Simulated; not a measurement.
Relaxations of different proposals for one formula. [disiloxane]+. Multiplicity 2 throughout.

Atoms are numbered as in this geometry, which each start damages in one way:

```xyz
9

Si     1.5671    -0.3166     0.0743
O     -0.0077    -0.1029    -0.2419
Si    -1.5677     0.3090    -0.0919
H      2.1025    -0.9544    -1.1255
H      2.1532     0.9999     0.3151
H      1.6700    -1.1720     1.2541
H     -2.1096    -0.4178     1.0537
H     -2.1815    -0.0994    -1.3526
H     -1.6264     1.7542     0.1147
```
Charge +1, spin multiplicity 2.

The numbers are results of PBE0/def2-TZVP, unrestricted as run, not measurements.

|  | start | first stationary point | final structure | point group | ΔE (kcal/mol) |
|---|---|---|---|---|---|
| A | positions of Si1 and O2 exchanged | minimum | lost Si–H, Si–H, O–Si; formed Si–Si, O–H, O–H (bonds: 2 H–O, 4 H–Si, 1 O–Si, 1 Si–Si) | C1 | 0.0 |
| B | bond Si3-H9 stretched by 1.4 A | minimum | same bonds | C2 | 4.8 |
| C | all coordinates scaled by 0.88 | first-order saddle (C2v; mode on O/H; against the end: sorted bond angles differing by up to 14°) | same bonds | C2 | 4.8 |
| D | all coordinates scaled by 1.25 | first-order saddle (Cs; mode on H; against the end: another conformation or arrangement) | same bonds | C2 | 4.8 |

A symmetric start tends to keep its symmetry and may stop on a saddle point; such points were followed down their imaginary modes. ΔE is the electronic energy of the final structure above the lowest one found. Bonds are judged by distance (1.2 times the sum of covalent radii, 1.32 for bridging hydrogen, 1.5 where pieces are held stiffly; atoms across a flat four-ring of two O, N, S or halogen bridges, and doubly bridged s-block atoms, are not joined). A few starts can't show that the lowest structure is among them.
